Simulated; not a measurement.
H5OPSSi, SMILES `O[SiH](P)S`. Total charge 0; spin multiplicity 1.

Z-matrix (Å, degrees):
```
Si
P 1 2.249
S 1 2.137 2 103.4
O 1 1.644 2 110.7 3 121.8
H 1 1.480 2 115.4 3 -120.5
H 2 1.421 1 92.6 3 167.7
H 2 1.420 1 93.1 3 73.6
H 3 1.344 1 94.4 2 -169.3
H 4 0.959 1 117.1 2 -64.5
```

**Question.** List the harmonic frequencies (cm⁻¹, unscaled) at PBE0-D4/def2-TZVP. (Estimate.)

**Answer.** Computed: 131, 133, 173, 216, 248, 315, 434, 518, 588, 672, 741, 786, 795, 878, 919, 1087, 2245, 2409, 2420, 2705, 3906.

**Question.** Is this a minimum?

**Answer.** Yes, all 21 modes are real.

**Question.** Give the ideal-gas thermochemistry at 298.15 K and 1 bar (rigid rotor, harmonic oscillator; point group C1, symmetry number 1).

**Answer.** Zero-point energy 133.5 kJ/mol; H(298) − E = 155.4 kJ/mol; entropy 352.1 J/(mol·K), of which translation 167.7, rotation 114.8, vibration 69.5; G(298) − E = 50.4 kJ/mol.

Wall times of runs on this molecule (9 atoms): PBE0-D4/def2-TZVP relaxation, 49 s; PBE0-D4/def2-TZVP vibrational analysis, 2.9 min. They ran on 2 threads of Arm Neoverse V1. The hosts were shared, and the program was a development build.
